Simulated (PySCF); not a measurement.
# Structure elucidation problem

The spectra below were simulated for a compound C8H11NSi.

1H NMR (400 MHz, computed): δ 8.93 (d, 1H), 7.70 (m, 1H), 7.08 (d, 1H), 7.07 (m, 1H), 5.05 (m, 1H), 4.85 (m, 1H), 3.27 (m, 1H), 3.17 (m, 1H), 2.77 (m, 1H), 1.59 (m, 1H), 1.48 (m, 1H).

13C{1H} NMR (computed): δ 173.3 (C), 156.0 (CH), 142.0 (CH), 125.1 (CH), 123.7 (CH), 39.6 (CH), 31.5 (CH2), 6.1 (CH2).

Theoretical values (PySCF 2.14): shielding tensors at PBE0/pcSseg-1 (GIAO), geometry: GFN2-xTB. Non-relativistic, isolated molecule, a single conformation.

References, each an isolated molecule treated in the same way: 1H (31.72 ppm), 13C (186.93 ppm) vs TMS.

Deduce the structure.

## Answers


1. Rings plus π bonds: 5 (2 rings in the answer).
2. 8 carbon signals for 8 carbons: no two carbons are equivalent.
3. Carbon types of the structure: 1 × C, 5 × CH, 2 × CH2, leaving 2 H on heteroatoms.
4. δC 173.3: substituted aromatic carbon next to a ring nitrogen.
5. δC 156.0: aromatic CH next to a ring nitrogen; the adjacent pyridine-type nitrogen withdraws density from it.
6. δC 142.0, 125.1, 123.7: aromatic CH.
7. δC 31.5: sp3 CH2 in a ring; aliphatic region, no heteroatom directly attached.
8. δC 6.1: sp3 CH2 bonded to Si; an electropositive neighbour leaves it electron-rich and shielded.
9. δH 8.93: hydrogen on an aromatic CH next to a ring nitrogen; ring current plus the neighbouring ring nitrogen.
10. δH 3.17: hydrogen on an sp3 CH bonded to Si, on an aromatic ring; benzylic-type position, deshielded by the ring.

These data were computed for `c1ccc([C@@H]2CC[SiH2]2)nc1`.

This is the structure that produced the data.

Shifts are as computed. Against solution values, carbons near 30 ppm lie about +3 ppm off and those near 130 ppm about +5 ppm. Of 1211 compounds with measured shifts, 218 miss one by over three times the rms of a fit or turn the order of signals round; such compounds aren't used in these exercises. Multiplicities follow the n + 1 count of equivalent neighbours, as no J values were calculated; m marks all less simple cases, F and P coupling included.

Cost: the PBE0/pcSseg-1 NMR shielding run behind this (21 atoms in its input) took 1.9 min of wall time on one thread of Arm Neoverse N1, with a peak memory of 1 GiB. The host was shared with other jobs, which can slow a run.
